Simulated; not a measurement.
A set of 12 reactions (group exchange), with CCSD(T)/CBS values in kJ/mol:

```
                                                                reaction     ΔE
                 `O[B]([GeH3])CCl` + `[AlH3]` → `O[B]([AlH2])CCl` + GeH₄    5.2
`C#[C][AlH][CH2]C` + `O[CH](Cl)[GeH3]` → `C#[C][AlH][GeH3]` + `CCC(O)Cl`  -51.7
          `C#[C][AlH][CH2]C` + `O=COCS` → `C[CH2][AlH][SH]` + `C#CCOC=O`  -81.0
 `C=C([SiH3])[SiH2][SiH3]` + `C=C=C` → `C=C=C[SiH2][SiH3]` + `C=C[SiH3]`   -6.1
 `[SiH3]O[SiH](Cl)Cl` + `OC(F)(F)F` → `O[SiH3]` + `FC(F)(F)O[SiH](Cl)Cl`   38.6
                 `NC[SiH](O)O` + `C[SiH3]` → `C[SiH2][SiH](O)O` + CH₃NH₂   14.3
                                   `CBC(Cl)Br` + `BC` → `BCBC` + `ClCBr`    7.6
                          `NB[SiH2][SeH]` + HBr → `[SiH3][SeH]` + `NBBr`  -95.0
 `N[SiH2]CS[SiH3]` + `[SiH3][SiH3]` → `N[SiH2][SiH2][SiH3]` + `CS[SiH3]`    2.0
       `C=C[SiH2]Br` + `CC(=O)O[SiH3]` → `C=C[SiH2]O[SiH3]` + `CC(=O)Br`   19.7
                 `[CH3][AlH][S]C` + `FCOCS` → `[CH3][AlH][O]CS` + `CSCF`  -53.6
                                 `NBC1C=C1` + `BCO` → `BCBN` + `OC1C=C1`  -48.4
```

Program: an electronic-structure code. Geometries: PBE0-D4/def2-TZVP. ΔE: electronic, gas phase. CBS: MP2 limit from def2 TZ/QZ plus the TZ coupled-cluster correction, frozen cores. This one scheme is used for every species. DFT in def2-TZVPP. B3LYP here is the variant with VWN-RPA as its local correlation; programs differ in this. For Br, Ge, Se outer-core shells are correlated without core-valence functions, which leaves a few kJ/mol of doubt a bond. Scalar relativity is left out up to krypton. One conformer a species, not always the lowest. Close contacts that the SMILES don't draw, and that count in the energies: Cl···Al 2.60 Å in `O[B]([AlH2])CCl`; Br···B 2.46 Å in `CBC(Cl)Br`; S···Al 2.56 Å in `[CH3][AlH][O]CS`; O···B 1.68 Å in `BCO`.

Task: Give the mean, mean absolute and largest difference (level minus CCSD(T)/CBS, kJ/mol) for: PBE-D4, r2SCAN-D4, PBE0-D4, B3LYP-D4, ωB97M-V, B2PLYP, PBE, PBE0, B3LYP, SCS-MP2/def2-TZVPP, HF/def2-QZVPP, MP2/def2-QZVPP, SCS-MP2/def2-QZVPP, MP2/CBS(def2). (Best estimate.)

Result: the program gave:
```csv
level,mean,mean absolute,largest
PBE-D4,-2.6,5.7,-13.0
r2SCAN-D4,-3.0,3.5,-7.3
PBE0-D4,-2.4,4.7,-10.1
B3LYP-D4,-1.2,2.4,-8.8
ωB97M-V,0.7,2.6,7.0
B2PLYP,-1.1,1.9,-5.2
PBE,-3.4,5.6,-15.1
PBE0,-3.1,5.5,-11.8
B3LYP,-2.4,3.3,-7.6
SCS-MP2/def2-TZVPP,1.0,3.5,-6.4
HF/def2-QZVPP,-2.0,10.0,-26.3
MP2/def2-QZVPP,0.5,3.7,-7.9
SCS-MP2/def2-QZVPP,0.4,3.3,-6.9
MP2/CBS(def2),0.3,3.6,-8.6
```

The largest T1 diagnostic in the set is 0.015, for `C#CCOC=O` (customary mark 0.02).

CCSD(T)/CBS is a level of theory with its own doubt, and the functionals carry their triple-zeta basis error, so these figures describe this set and don't rank the functionals.

Wall-clock times of runs on species here (2 to 15 atoms): PBE-D4/def2-TZVPP single point (47 runs), 0.4 to 7 s each on 2 to 4 threads, plus one NVIDIA H100 GPU for 4 of the runs; r2SCAN-D4/def2-TZVPP single point (47 runs), 0.85 to 14 s each on 2 to 4 threads, plus one NVIDIA H100 GPU for 4 of the runs; B97M-V/def2-TZVPP single point (34 runs), 1 to 26 s each on 2 to 4 threads; wB97M-V/def2-TZVPP single point (47 runs), 1.4 to 32 s each on 2 to 4 threads, plus one NVIDIA H100 GPU for 4 of the runs; PBE0-D4/def2-TZVP relaxation (47 runs), 1.1 s to 3.6 min each on 2 to 4 threads, plus one NVIDIA H100 GPU for 5 of the runs; PBE0-D4/def2-TZVP vibrational analysis (34 runs), 3.5 s to 6.4 min each on 2 to 4 threads. They ran on various AMD EPYC, Arm Neoverse and Intel Xeon processors (where recorded). Some hosts and some GPUs were shared, so the times are rough. The program was a development build.
